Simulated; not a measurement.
Reaction (isomerisation): `C[C@H]1[SiH2][C@@H]1Cl` → `[SiH3]/C=C\CCl`

Gas-phase electronic energies from the program, PBE0-D4/def2-TZVP geometries. CBS: MP2 limit from def2 TZ/QZ plus the TZ coupled-cluster correction, frozen cores. Functionals use def2-TZVPP. Each species was taken in one conformer, which may not be the lowest.

`C[C@H]1[SiH2][C@@H]1Cl`:

```xyz
12

C     0.165    1.575   -0.184
C    -0.274    0.154   -0.432
Si    0.782   -1.370   -0.266
C    -0.610   -0.723    0.777
Cl   -2.208   -1.461    0.847
H     0.588    2.017   -1.088
H     0.930    1.629    0.594
H    -0.679    2.195    0.135
H    -1.012    0.048   -1.225
H     0.522   -2.510   -1.166
H     2.157   -1.275    0.271
H    -0.361   -0.278    1.736
```

`[SiH3]/C=C\CCl`:

Z-matrix (Å, degrees):
```
Si
C 1 1.863
H 1 1.488 2 109.7
H 1 1.486 2 108.9 3 118.0
H 1 1.485 2 112.6 3 -121.1
C 2 1.333 1 129.2 3 114.2
H 2 1.090 1 114.8 3 -66.4
C 6 1.484 2 125.8 1 -1.8
H 6 1.089 2 119.7 1 178.4
Cl 8 1.793 6 110.3 2 119.1
H 8 1.091 6 111.3 2 -123.8
H 8 1.087 6 112.7 2 -0.5
```

```json
{"species": "`C[C@H]1[SiH2][C@@H]1Cl`", "B97M-V energy (Eh)": "-868.05772"}
{"species": "`[SiH3]/C=C\\CCl`", "B97M-V energy (Eh)": "-868.07131"}
```

Problem. Work out ΔE.

Solution. ΔE = (-868.07131) − (-868.05772) = -0.01359 Eh = -0.37 eV. CCSD(T)/CBS gives -0.46 eV.

Largest T1 diagnostic among the species: 0.011.

In def2-TZVPP, CCSD(T) changes the Hartree–Fock value by +0.32 eV (the triples alone add +0.02 eV) and MP2 changes it by +0.44 eV. Leaving LDA and LC-ωPBE aside and taking each functional with its dispersion term where it has one, the values, not all of them listed here, spread over 0.27 eV, from BLYP-D4 to PBE0-D4. LDA lies +0.19 eV from PBE without D4.

Wall times of runs on species here (12 atoms): BLYP-D4/def2-TZVPP single point (2 runs), 2.3 to 2.8 s each; LC-wPBE/def2-TZVPP single point (2 runs), 2.8 to 3.5 s each; PBE0-D4/def2-TZVPP single point (2 runs), 3.6 to 4.1 s each; PBE0-D4/def2-TZVP relaxation (2 runs), 41 to 91 s each; CCSD(T)/def2-TZVPP single point (2 runs), 3.2 to 6.6 min each; PBE0-D4/def2-TZVP vibrational analysis (2 runs), 3.3 to 11 min each. They ran on 4 threads of Arm Neoverse V2 (where recorded). Some hosts were shared, and the program was a development build.
